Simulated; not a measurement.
C9H25N3Si⁺, that is SiH(NMeEt)3 with one electron fewer, relaxed as a doublet with UKS PBE-D4/def2-SVP, starting from the PBE-D4/def2-SVP geometry of the neutral singlet. Force threshold 0.03 eV/Å.

The relaxation made no stability test and no search for a lower SCF solution.

Start:

```xyz
38

Si    0.062   -0.148    0.202
H     0.434   -1.047    1.356
N     1.280    1.099    0.070
C     1.795    1.588   -1.193
C     1.773    1.758    1.272
C     3.235    1.444    1.613
H     1.543    2.664   -1.366
H     2.904    1.497   -1.273
H     1.358    1.001   -2.024
H     1.640    2.866    1.180
H     1.126    1.454    2.125
H     3.549    1.972    2.536
H     3.374    0.354    1.770
H     3.924    1.760    0.801
N    -1.507    0.556    0.515
C    -1.828    1.950    0.291
C    -2.590   -0.291    0.996
C    -2.998   -0.034    2.453
H    -2.629    2.081   -0.478
H    -2.176    2.470    1.215
H    -0.926    2.487   -0.065
H    -3.484   -0.177    0.332
H    -2.276   -1.353    0.887
H    -3.822   -0.711    2.759
H    -2.139   -0.201    3.134
H    -3.352    1.007    2.603
N     0.008   -1.112   -1.255
C    -1.006   -0.973   -2.279
C     1.067   -2.078   -1.516
C     0.622   -3.544   -1.433
H    -0.576   -0.644   -3.259
H    -1.563   -1.920   -2.471
H    -1.750   -0.214   -1.964
H     1.521   -1.882   -2.521
H     1.886   -1.903   -0.783
H     1.470   -4.228   -1.638
H     0.226   -3.775   -0.422
H    -0.175   -3.775   -2.170
```

| step | energy (eV) | largest force component (eV/Å) | SCF passes |
| --- | --- | --- | --- |
| 1 | -22048.3358 | 0.540 | 26 |
| 2 | -22048.4309 | 0.242 | 22 |
| 3 | -22048.4778 | 0.123 | 25 |
| 4 | -22048.5078 | 0.128 | 21 |
| 5 | -22048.5235 | 0.143 | 25 |
| 6 | -22048.5326 | 0.122 | 22 |
| 7 | -22048.5375 | 0.067 | 22 |
| 8 | -22048.5413 | 0.070 | 22 |
| 9 | -22048.5427 | 0.060 | 23 |
| 10 | -22048.5437 | 0.030 | 22 |
| 11 | -22048.5439 | 0.013 | 23 |

Force components are those of the run's own axes.

End:

```
atom    x (Å)    y (Å)    z (Å)
 Si1   0.0568  -0.1337   0.1768
  H2   0.4224  -1.0286   1.3120
  N3   1.1254   1.2589   0.1944
  C4   1.4425   2.0546  -0.9798
  C5   1.8517   1.6009   1.4224
  C6   3.3211   1.1660   1.4235
  H7   1.2243   3.1309  -0.7959
  H8   2.5203   1.9806  -1.2469
  H9   0.8630   1.7192  -1.8604
 H10   1.7801   2.7029   1.5662
 H11   1.3218   1.1369   2.2807
 H12   3.7970   1.4606   2.3792
 H13   3.4109   0.0657   1.3207
 H14   3.8970   1.6424   0.6058
 N15  -1.6112   0.3749   0.3765
 C16  -2.1577   1.6049  -0.1718
 C17  -2.5096  -0.4069   1.2333
 C18  -2.7489   0.2067   2.6169
 H19  -3.0566   1.3930  -0.7936
 H20  -2.4741   2.3073   0.6313
 H21  -1.4108   2.1335  -0.7934
 H22  -3.4781  -0.5248   0.6959
 H23  -2.0852  -1.4270   1.3428
 H24  -3.4338  -0.4404   3.1988
 H25  -1.7992   0.2968   3.1821
 H26  -3.2151   1.2096   2.5529
 N27   0.2447  -1.0271  -1.3228
 C28  -0.4751  -0.7192  -2.5473
 C29   1.0847  -2.2296  -1.3510
 C30   0.2983  -3.5444  -1.3151
 H31   0.2337  -0.5638  -3.3918
 H32  -1.1573  -1.5478  -2.8414
 H33  -1.0952   0.1894  -2.4303
 H34   1.7134  -2.1862  -2.2693
 H35   1.7834  -2.1860  -0.4893
 H36   1.0008  -4.4002  -1.3400
 H37  -0.3047  -3.6225  -0.3880
 H38  -0.3806  -3.6475  -2.1844
```

By distances, no bond broke or formed. The bond that changes most is Si1–H2, from 1.51 to 1.49 Å (atoms count from 1).

No frequencies were taken in this run, so the end may be a saddle point.

Run time 3.1 min (4 threads of Arm Neoverse N1 on a shared host).
